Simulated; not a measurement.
Consider the isomerisation: `[OH][SbH][CH2][SiH3]` → `C[SiH](O)[SbH2]`.

Isolated molecules relaxed with PBE0-D4/def2-TZVP; ΔE leaves out vibrations. CCSD(T)/CBS adds triple-zeta CCSD(T) − MP2 to the extrapolated MP2 energy (def2 sets, frozen cores). DFT in def2-TZVPP. Elements past krypton have def2 core potentials. For Sb outer-core shells are correlated without core-valence functions, which leaves a few kJ/mol of doubt a bond. Each species was taken in one conformer, which may not be the lowest.

Question: Is it downhill or uphill in electronic energy at CCSD(T)/CBS, and by how much? (Best estimate.)

Answer: the program gave: Downhill: ΔE = -129.3 kJ/mol.

Question: What do these levels give: PBE-D4, r2SCAN-D4, PBE0-D4, ωB97X-V, ωB97M-V, B2PLYP, HF/def2-TZVPP, SCS-MP2/def2-TZVPP, CCSD/def2-TZVPP, SCS-MP2/def2-QZVPP, MP2/CBS(def2), CCSD/CBS(def2)? (An estimate is asked.)

Answer: Computed: PBE-D4 -133.2, r2SCAN-D4 -137.4, PBE0-D4 -141.9, ωB97X-V -131.6, ωB97M-V -135.1, B2PLYP -133.1, HF/def2-TZVPP -144.0, SCS-MP2/def2-TZVPP -126.2, CCSD/def2-TZVPP -134.8, SCS-MP2/def2-QZVPP -124.8, MP2/CBS(def2) -130.1, CCSD/CBS(def2) -132.9 kJ/mol.

Largest T1 diagnostic among the species: 0.014.

In def2-TZVPP, CCSD(T) changes the Hartree–Fock value by +12.8 kJ/mol (the triples alone add +3.6 kJ/mol) and MP2 changes it by +12.0 kJ/mol. From PBE to PBE0 (25 % exact exchange), in def2-TZVPP and without D4, ΔE moves by −8.4 kJ/mol.

Wall times of runs on species here (11 atoms): PBE-D4/def2-TZVPP single point (2 runs), 2.9 to 3.1 s each; wB97X-V/def2-TZVPP single point (2 runs), 9.5 to 10 s each; MP2/def2-QZVPP single point (2 runs), 24 to 26 s each; CCSD(T)/def2-TZVPP single point (2 runs), 4.1 to 4.5 min each. They ran on 4 threads of Arm Neoverse V1. The hosts were shared, and the program was a development build.
